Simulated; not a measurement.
Reaction (formal exchange of groups at the Si–Cl bond): `O[Si](O)(F)Cl` + `C=CC(C)Cl` → `C=C[Si](O)(O)F` + `CC(Cl)Cl`

Computed with an electronic-structure code on PBE0-D4/def2-TZVP structures; ΔE is electronic, products minus reactants. CBS: MP2 limit from def2 TZ/QZ plus the TZ coupled-cluster correction, frozen cores. This one scheme is used for every species. Functionals use def2-TZVPP. One conformer a species, not always the lowest.

```csv
level,ΔE (kcal/mol)
PBE-D4,30.0
ωB97X-V,31.4
MP2/def2-TZVPP,33.0
SCS-MP2/def2-TZVPP,32.2
```

Question: What does CCSD(T)/CBS give? (Best estimate.)

Answer: the program gave: +31.9 kcal/mol. The listed levels differ from it by -1.9, -0.5, 1.1, 0.3 kcal/mol.

Largest T1 diagnostic among the species: 0.012.

From PBE to PBE0 (25 % exact exchange), in def2-TZVPP and without D4, ΔE moves by +1.7 kcal/mol. In def2-TZVPP, CCSD(T) changes the Hartree–Fock value by −2.3 kcal/mol (the triples alone add −0.4 kcal/mol) and MP2 changes it by −1.1 kcal/mol.

CCSD(T)/CBS has its own doubt, a few kJ/mol and more with outer-core shells, so smaller differences from it don't rank the levels.

Wall times of runs on species here (7 to 12 atoms): PBE-D4/def2-TZVPP single point (4 runs), 2.6 to 2.9 s each; PBE0-D4/def2-TZVP vibrational analysis (3 runs), 2 to 3 min each. They ran on 2 to 4 threads of various AMD EPYC and Arm Neoverse processors. The hosts were shared with other jobs. The program was a development build.
